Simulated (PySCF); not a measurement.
CH₃Li, singlet, geometry from GFN2-xTB (such geometries of metal compounds can be far from the true shape).

PySCF was given this input:
```python
from pyscf import gto, scf, dft, tdscf

mol = gto.M(
    atom='''
Li   -1.062434   -0.645958   -0.918277
C     0.254439    0.154699    0.219916
H     0.806971   -0.571765    0.824206
H    -0.165607    0.866160    0.937963
H     1.019303    0.715288   -0.326831
''',
    basis='6-31g*',
    charge=0,
    spin=0,
    verbose=4,
)

mf = dft.RKS(mol)
mf.xc = 'blyp'
mf.kernel()
td = mf.TDA()
td.nstates = 5
td.kernel()
td.analyze()
```

Problem. What does this run give for the number of basis functions, HOMO energy, nuclear repulsion energy?

Solution. 
```
Property                        Value
-------------------------  ----------
number of basis functions          34
HOMO energy                  -3.64 eV
nuclear repulsion energy   16.4488 Eh
```
